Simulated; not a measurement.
Species: U V. Configuration: [Rn] 5f1 7s1 (not the ground configuration). All-electron calculation, scalar-relativistic Kohn-Sham, PBE, spin-polarised, spherical densities, finite nucleus; open shells are filled with parallel spins first (spin-orbit coupling, left out, can overturn this in heavy ions); Fermi nuclear charge, rms radius 5.8571 fm. Program: a radial shooting solver on a logarithmic mesh with Libxc functionals.

Normalised radial functions P(r) = r R(r), r in bohr:

r,6s up,7s down
0.001178,0.0766,0.0372
0.001609,0.0918,0.0446
0.002198,0.1077,0.0523
0.002979,0.1222,0.0594
0.004069,0.1333,0.0648
0.005515,0.1357,0.0659
0.007534,0.1231,0.0598
0.01021,0.0889,0.0432
0.01395,0.0258,0.0125
0.01906,-0.0628,-0.0305
0.02583,-0.1532,-0.0744
0.03528,-0.2039,-0.0990
0.04782,-0.1542,-0.0748
0.06533,0.0225,0.0112
0.08854,0.2300,0.1119
0.121,0.2646,0.1280
0.1652,-0.0203,-0.0113
0.224,-0.3622,-0.1764
0.306,-0.2653,-0.1237
0.4146,0.2907,0.1488
0.5665,0.5728,0.2651
0.7677,0.0327,-0.0336
1.049,-0.7932,-0.3927
1.433,-1.0051,-0.2456
1.942,-0.6163,0.3219
2.653,-0.1961,0.7122
3.595,-0.0314,0.5684
4.912,-0.0019,0.2093
6.657,0.0000,0.0355
9.095,0.0000,0.0021

6s up: eigenvalue -89.870 eV, 5 radial nodes at r = 0.0154, 0.0633, 0.163, 0.358, 0.777 bohr, <r> = 1.42 bohr, 90 % of the charge inside 2.00 bohr. 7s down (empty): eigenvalue -31.821 eV, 6 radial nodes at r = 0.0154, 0.0632, 0.162, 0.355, 0.750, 1.65 bohr, <r> = 2.95 bohr, 90 % of the charge inside 4.10 bohr.

Timing: the run behind this took 0.42 s on one thread (processor not recorded).
